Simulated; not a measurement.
Reactions of CH₈N₂Si₂ (`N[SiH2]N1C[SiH2]1`).

Isolated molecules relaxed with PBE0-D4/def2-TZVP; ΔE leaves out vibrations. CCSD(T)/CBS is the MP2 limit (def2-TZVPP, def2-QZVPP) plus CCSD(T) − MP2 in def2-TZVPP, frozen cores. This one scheme is used for every species, atoms too. For atomizations the MP2-based limit and the directly extrapolated one differ by several kJ/mol either way, and by 10 to 25 for some Ge, Se and Sn compounds, so smaller differences from it don't rank the levels. DFT in def2-TZVPP. B3LYP here is the variant with VWN-RPA as its local correlation; programs differ in this. No spin–orbit coupling; open shells (•) take unrestricted orbitals. Spin–orbit coupling would lower the free atoms: a little for C, Si. Each species was taken in one conformer, which may not be the lowest.

```tsv
reaction	MP2/CBS(def2) (kJ/mol)	B2PLYP (kJ/mol)	B3LYP-D4 (kJ/mol)	HF/CBS(def2) (kJ/mol)	CCSD(T)/CBS(def2) (kJ/mol)
`N[SiH2]N1C[SiH2]1` + `N[Si](O)(Cl)Cl` → `N[SiH2]O[Si](N)(Cl)Cl` + `C1N[SiH2]1`	-44	-46	-50	-51	-47
`N[SiH2]N1C[SiH2]1` → `[SiH3][SiH]1NCN1`	82	73	68	67	69
`N[SiH2]N1C[SiH2]1` + ethanol → `CCO[SiH2]N` + `C1N[SiH2]1`	-24	-28	-26	-28	-26
`N[SiH2]N1C[SiH2]1` → `[SiH3]/N=C\N[SiH3]`	44	20	9	6	33
`N[SiH2]N1C[SiH2]1` → C• + 8 H• + 2 N• + 2 Si•	4523	4427	4491	3170	4480
`N[SiH2]N1C[SiH2]1` → `N=C[SiH2][SiH2]N`	97	73	64	72	73
`N[SiH2]N1C[SiH2]1` + `BO` → `BO[SiH2]N` + `C1N[SiH2]1`	-16	-22	-18	-28	-19
`N[SiH2]N1C[SiH2]1` → `C=N[SiH2]N[SiH3]`	-24	-41	-43	-69	-36
`N[SiH2]N1C[SiH2]1` + CH₃SH → `CS[SiH2]N` + `C1N[SiH2]1`	17	20	19	34	17
`N[SiH2]N1C[SiH2]1` + CH₃NH₂ → `CN[SiH2]N` + `C1N[SiH2]1`	24	22	23	27	22
```

Largest T1 diagnostic: 0.014, for `[SiH3]/N=C\N[SiH3]`.

Wall-clock times of runs on species here (5 to 14 atoms): PBE0-D4/def2-TZVPP single point (16 runs), 0.35 to 4.6 s each on 2 to 4 threads, plus one NVIDIA H100 GPU for one of the runs; PBE0-D4/def2-TZVP vibrational analysis (11 runs), 7.5 s to 3.5 min each on 2 to 4 threads. They ran on various AMD EPYC, Arm Neoverse and Intel Xeon processors (where recorded). Some hosts and some GPUs were shared, and the program was a development build.
